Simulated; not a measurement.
All-electron atom: the tungsten ion W2+ in [Xe] 4f14 5d4. All-electron calculation, Dirac Kohn-Sham, PBE, spin-unpolarised, spherical densities, point nucleus; open shells are shared between the two j in proportion to 2j + 1. Program: a radial shooting solver on a logarithmic mesh with Libxc functionals.

Spin-orbit splittings of the eigenvalues, e(l+1/2) - e(l-1/2), with zeta = 2 splitting/(2l+1) and mean radii in bohr:

| shell | occ. | splitting (eV) | zeta (eV) | <r> j=l-1/2 | <r> j=l+1/2 |
|---|---|---|---|---|---|
| 2p | 6 | 1353 | 901.9 | 0.06365 | 0.07161 |
| 3p | 6 | 292.5 | 195.0 | 0.1906 | 0.2053 |
| 3d | 10 | 63.61 | 25.44 | 0.1797 | 0.1842 |
| 4p | 6 | 67.79 | 45.19 | 0.4546 | 0.4878 |
| 4d | 10 | 12.49 | 4.996 | 0.5047 | 0.5161 |
| 4f | 14 | 2.238 | 0.6394 | 0.6028 | 0.6125 |
| 5p | 6 | 9.817 | 6.545 | 1.177 | 1.279 |
| 5d | 4 | 0.8354 | 0.3342 | 1.845 | 1.903 |
| 6p | 0 | 1.074 | 0.7160 | 3.344 | 3.581 |

Timing: the calculation behind this took 0.2 s on one thread (processor not recorded).
